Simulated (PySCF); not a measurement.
Ligand exchange on a metal centre used in film growth or etching (Ti CH3-Br). Gas-phase values, no solvent. One relaxed conformer stands for each flexible species; it need not be the lowest.

Level of theory: PySCF with B3LYP-D3(BJ)/def2-TZVP // PBE-D3(BJ)/def2-SVP. All candidates: neutral, multiplicity 1. B3LYP has the VWN-RPA correlation part, as in Gaussian. 

The HOMO is -8.31 eV. The dipole moment is 1.47 D and the HOMO–LUMO gap is 4.86 eV.

### Question
Say which member has these values.
A. [Ti(Br)4]
B. [Ti(CH3)3(Br)]
C. [Ti(CH3)(Br)3]
D. [Ti(CH3)4]

### Answer
C, [Ti(CH3)(Br)3]. The others give [Ti(Br)4]: -8.50 eV, 0.00 D, 4.51 eV; [Ti(CH3)4]: -7.28 eV, 0.00 D, 5.63 eV; [Ti(CH3)3(Br)]: -7.75 eV, 1.95 D, 5.39 eV
